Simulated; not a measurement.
Q: The mean radii <r> (bohr) of the occupied orbitals of an atom or ion are listed with their occupations. All-electron calculation, Dirac Kohn-Sham, PBE, spin-unpolarised, spherical densities, finite nucleus; Fermi nuclear charge, rms radius of each element as measured or else 0.836 A^(1/3) + 0.57 fm. Program: a radial shooting solver on a logarithmic mesh with Libxc functionals.

orbital  occ.      <r>
1s1/2       2  0.01388
2s1/2       2  0.05750
2p1/2       2  0.04660
2p3/2       4  0.05669
3s1/2       2   0.1496
3p1/2       2   0.1406
3p3/2       4   0.1588
3d3/2       4   0.1370
3d5/2       6   0.1424
4s1/2       2   0.3258
4p1/2       2   0.3242
4p3/2       4   0.3605
4d3/2       4   0.3579
4d5/2       6   0.3688
4f5/2       6   0.3597
4f7/2       8   0.3651
5s1/2       2   0.6834
5p1/2       2   0.7122
5p3/2       4   0.7919
5d3/2       4   0.8943
5d5/2       6   0.9233
6s1/2       2    1.529
6p1/2       2    1.718
6p3/2       4    1.953
5f5/2       3    1.638

Name the element and its charge. Open shells, if any, fill j = l - 1/2 first.

A: Z = 91, protactinium, charge +2: Pa2+ in [Rn] 5f3. The 1s radius gives Z: for a bare nucleus <r> = (2 gamma + 1)/(2Z) with gamma = sqrt(1 - (Z/c)^2), 0.01371 bohr for Z = 91, and screening makes it slightly larger (0.01388 here). The occupations add up to 89, and the charge is Z minus that.

Timing: the calculation behind this needed 0.21 s on one thread (processor not recorded).
